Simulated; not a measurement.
Values are calculated unless marked as measured or tabulated.
Q: Code: a radial shooting solver on a logarithmic mesh with Libxc functionals. Model: Dirac Kohn-Sham, PBE, spin-unpolarised, spherical densities, point nucleus; open shells fill j = l - 1/2 first. Each species is in its NIST ground configuration. Rank U, Ac, Rn, Pa, Fr, Po, Pb, Tl, At, Th, Ra, Bi by Delta-SCF ionisation energy (eV), largest first.

A: Rn 10.692, At 9.457, Po 8.205, Pb 7.365, Bi 6.919, Th 6.428, Tl 5.948, U 5.659, Pa 5.629, Ra 5.442, Ac 5.333, Fr 4.033.

Time and hardware: 24 timed runs behind this took 0.24 to 0.31 s of wall time each (median 0.26 s), on one thread (processor not recorded).
